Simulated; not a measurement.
Co4+, 23 electrons, occupied as [Ne] 3s2 3p5 3d5 4d1 (not the ground configuration). All-electron calculation, scalar-relativistic Kohn-Sham, LDA (Slater exchange, Perdew-Wang correlation), spin-polarised, spherical densities, point nucleus; open shells are filled with parallel spins first. Program: a radial shooting solver on a logarithmic mesh with Libxc functionals.

Unscreened Slater integrals over Kohn-Sham orbitals (hartree). They are taken over the spin-up orbitals.

integral,value
"F0(4d,4d)",0.34210
"F2(4d,4d)",0.17861
"F4(4d,4d)",0.12057
"F0(4d,3d)",0.45226
"F2(4d,3d)",0.097943
"F4(4d,3d)",0.045255
"G0(4d,3d)",0.037419
"G2(4d,3d)",0.040804
"G4(4d,3d)",0.030370
"F0(4d,3p)",0.45422
"F2(4d,3p)",0.090272
"G1(4d,3p)",0.031906
"G3(4d,3p)",0.027161
"F0(4d,3s)",0.45581
"G2(4d,3s)",0.029337
"F0(3d,3d)",1.1065
"F2(3d,3d)",0.53282
"F4(3d,3d)",0.33585
"F0(3d,3p)",1.1297
"F2(3d,3p)",0.54706
"G1(3d,3p)",0.66758
"G3(3d,3p)",0.41306
"F0(3d,3s)",1.1465
"G2(3d,3s)",0.51286
"F0(3p,3p)",1.1635
"F2(3p,3p)",0.58530
"F0(3p,3s)",1.1802
"G1(3p,3s)",0.78306
"F0(3s,3s)",1.1985

Derived for the open shells (J is the average intra-shell exchange parameter used in DFT+U). 3p: J = F2/5 = 0.1171 hartree. 3d: Racah B = F2/49 - 5 F4/441 = 0.007066 hartree, C = 35 F4/441 = 0.02665 hartree, C/B = 3.77, F4/F2 = 0.630, J = (F2 + F4)/14 = 0.06205 hartree. 4d: Racah B = F2/49 - 5 F4/441 = 0.002278 hartree, C = 35 F4/441 = 0.009569 hartree, C/B = 4.20, F4/F2 = 0.675, J = (F2 + F4)/14 = 0.02137 hartree.

The run behind this took 0.13 s (wall time) on one thread (processor not recorded).
